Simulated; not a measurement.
A set of 12 reactions (group exchange), with CCSD(T)/CBS values in kJ/mol:

```csv
reaction,ΔE
`C[C](=N)[AlH2]` + `C/C(N)=C\[SiH3]` → `C/[C]([AlH2])=C\[SiH3]` + `CC(=N)N`,-31.6
`C[SiH2]C(=N)N` + `CC[TeH]` → `C[SiH2][TeH]` + `CCC(=N)N`,-91.6
`BC(O)[SiH3]` + `[CH2]1[AlH][SiH2]1` → `[SiH3][Al]1[CH2][SiH2]1` + `BCO`,-19.1
`C=CCO[SiH3]` + `C1=C[SiH2]1` → `[SiH3]C1=C[SiH2]1` + `C=CCO`,62.2
`[NH2][W](=[O])(=[O])[Cl]` + `CC(=N)O` → `[NH2][W](=[O])(=[O])[OH]` + `CC(=N)Cl`,57.2
`C[SiH2][SiH2]Br` + `C=NCF` → `FC[SiH2]Br` + `C=N[SiH2]C`,-41.5
`[GaH2][CH]1CO1` + `N#C[SiH3]` → `N#C[SiH2][GaH2]` + `C1CO1`,-32.9
`C[CH2][In]([F])[SH]` + `CCCCCC` → `C[CH2][In]([F])[CH2]C` + `CCCCS`,118.4
`C=[C]([GeH3])[SeH]` + `CBC` → `CBC[SeH]` + `C=[CH][GeH3]`,-9.6
`[OH][Sn]([OH])([OH])[F]` + CH₄ → `[CH3][Sn]([OH])([OH])[OH]` + H–F,52.8
`C=C[SiH2]S[SiH](F)F` + `CCCCC` → `C=CCCCCC` + `F[SiH](F)S[SiH3]`,38.8
`C[SiH](O)[Si](O)(F)F` + `Oc1ccccc1` → `O[SiH2][Si](O)(F)F` + `Cc1cccc(O)c1`,42.7
```

Computed with an electronic-structure code on PBE0-D4/def2-TZVP structures; ΔE is electronic, products minus reactants. CCSD(T)/CBS adds triple-zeta CCSD(T) − MP2 to the extrapolated MP2 energy (def2 sets, frozen cores). This one scheme is used for every species. Double bonds are as drawn, so ΔE can hold a change between cis and trans. DFT in def2-TZVPP. B3LYP here is the variant with VWN-RPA as its local correlation; programs differ in this. Elements past krypton have def2 core potentials. For Br, Ga, Ge, In, Se, Sn, Te, W outer-core shells are correlated without core-valence functions, which leaves a few kJ/mol of doubt a bond. Scalar relativity is left out up to krypton. One conformer a species, not always the lowest. Close contacts that the SMILES don't draw, and that count in the energies: O···B 1.68 Å in `BCO`; Se···B 2.35 Å in `CBC[SeH]`.

(1) Give the mean, mean absolute and largest difference (level minus CCSD(T)/CBS, kJ/mol) for: PBE-D4, B3LYP-D4, ωB97X-V, ωB97M-V, PBE, r2SCAN, PBE0, MP2/def2-TZVPP, CCSD/def2-TZVPP, HF/def2-QZVPP, MP2/def2-QZVPP, SCS-MP2/def2-QZVPP, HF/CBS(def2), MP2/CBS(def2). (Best estimate.)

The largest T1 diagnostic in the set is 0.022, for `[NH2][W](=[O])(=[O])[OH]` (customary mark 0.02).

CCSD(T)/CBS is a level of theory with its own doubt, and the functionals carry their triple-zeta basis error, so these figures describe this set and don't rank the functionals.

Answers

(1) The program gave:
```json
{"level": "PBE-D4", "mean": "-0.8", "mean absolute": "6.1", "largest": "20.5"}
{"level": "B3LYP-D4", "mean": "2.1", "mean absolute": "3.6", "largest": "10.6"}
{"level": "ωB97X-V", "mean": "1.5", "mean absolute": "3.2", "largest": "12.0"}
{"level": "ωB97M-V", "mean": "1.3", "mean absolute": "2.6", "largest": "7.0"}
{"level": "PBE", "mean": "-1.1", "mean absolute": "6.9", "largest": "19.3"}
{"level": "r2SCAN", "mean": "1.4", "mean absolute": "4.1", "largest": "15.7"}
{"level": "PBE0", "mean": "-1.1", "mean absolute": "5.3", "largest": "15.2"}
{"level": "MP2/def2-TZVPP", "mean": "-0.3", "mean absolute": "3.2", "largest": "10.4"}
{"level": "CCSD/def2-TZVPP", "mean": "-0.1", "mean absolute": "1.7", "largest": "3.2"}
{"level": "HF/def2-QZVPP", "mean": "5.0", "mean absolute": "11.6", "largest": "27.4"}
{"level": "MP2/def2-QZVPP", "mean": "0.1", "mean absolute": "2.9", "largest": "9.7"}
{"level": "SCS-MP2/def2-QZVPP", "mean": "1.0", "mean absolute": "3.4", "largest": "-9.1"}
{"level": "HF/CBS(def2)", "mean": "5.1", "mean absolute": "11.7", "largest": "27.9"}
{"level": "MP2/CBS(def2)", "mean": "0.1", "mean absolute": "3.2", "largest": "8.8"}
```

Wall-clock times of runs on species here (2 to 21 atoms): PBE-D4/def2-TZVPP single point (48 runs), 0.2 to 11 s each on 2 to 4 threads, plus one NVIDIA H100 GPU for 8 of the runs; B3LYP-D4/def2-TZVPP single point (48 runs), 0.25 to 18 s each on 2 to 4 threads, plus one NVIDIA H100 GPU for 8 of the runs; wB97X-V/def2-TZVPP single point (48 runs), 0.4 to 23 s each on 2 to 4 threads, plus one NVIDIA H100 GPU for 8 of the runs; wB97M-V/def2-TZVPP single point (48 runs), 0.55 to 34 s each on 2 to 4 threads, plus one NVIDIA H100 GPU for 8 of the runs; PBE0-D4/def2-TZVP relaxation (48 runs), 0.76 s to 4.1 min each on 2 to 4 threads, plus one NVIDIA H100 GPU for 8 of the runs; PBE0-D4/def2-TZVP vibrational analysis (36 runs), 1.2 s to 6.7 min each on 2 to 4 threads, plus one NVIDIA H100 GPU for 3 of the runs. They ran on various AMD EPYC, Arm Neoverse and Intel Xeon processors (where recorded). Some hosts and some GPUs were shared, and the program was a development build.
